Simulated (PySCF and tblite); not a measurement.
Results of a calculation; reference values are marked as such.
System: C₅H₄BF₃, numbered as in [F:1][B:2]([F:3])/[CH:4]=[CH:5]\[C@H:6]1[CH:7]=[C:8]1[F:9].

For the rotation about the B2–C4 bond (torsion F1–B2–C4–C5 from 0° to 180°, rising): electronic barrier 5.26 kcal/mol, zero-point change -0.39 kcal/mol, thermal and entropy terms at 200 K a further 0.22 kcal/mol (symmetry numbers apart). The minimum is C1, the saddle C1. Geometries: GFN2-xTB; energies: BP86/pcSseg-1 + D3(BJ); zero-point and thermal terms from GFN2-xTB harmonic modes (soft modes blended into free rotors). Rates follow Eyring's equation with the number of equivalent paths and no tunnelling. Programs: tblite and PySCF.

Task: How many equivalent paths lead out of the minimum?

Result: 2: the symmetry number of the minimum is 1, that of the saddle displaced along its mode 1, and since the end is the start again or its mirror image, the same path run backwards is a second way out.

Task: Work out the rate at 200 K.

Result: ΔG‡ = 5.09 kcal/mol; k_B T/h = 4.2×10¹² s⁻¹; exp(−ΔG‡/RT) = 2.7×10⁻⁶; times 2 gives k = 2.3×10⁷ s⁻¹. Wigner's tunnelling factor for the 56i cm⁻¹ mode would be 1.01.

The calculation behind this (13 atoms in its input) took 51 s on one thread of Arm Neoverse V2, with a peak memory of 0.66 GiB. The host was shared with other jobs.
